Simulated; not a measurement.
Values are calculated unless marked as measured or tabulated.
Correlation energies from several functionals, in hartree. Species: Cf45+ [Kr] 4d10 4f7; Sn38+ [Ne] 3s2; Rn [Rn]. Code: a radial shooting solver on a logarithmic mesh with Libxc functionals. Model: non-relativistic Kohn-Sham, PBE, spin-polarised, spherical densities, point nucleus. Every spin shell is full or empty, so the densities are truly spherical. Functionals are evaluated on that one density, not self-consistently.

functional    Cf45+     Sn38+       Rn
PW92        -6.6510   -1.4893  -8.9914
VWN5        -6.6732   -1.4944  -9.0269
PZ          -6.6571   -1.4938  -9.0018
Chachiyo    -6.5928   -1.4792  -8.8947
PBE         -3.4970  -0.50423  -5.3235
PBEsol      -3.9468  -0.60986  -5.9524
P86         -4.1894  -0.83212  -5.9824
PW91        -3.8617  -0.62030  -5.7063
AM05        -6.2704   -1.3461  -8.4811
OP (B88)    -3.0503  -0.59870  -4.5787
TPSS        -3.5000  -0.50945  -5.3212
revTPSS     -3.5174  -0.51626  -5.3668
Tao-Mo      -3.4197  -0.46703  -5.2043

Timing: 3 timed runs behind this needed 0.11 to 0.32 s of wall time each, on one thread (processor not recorded).
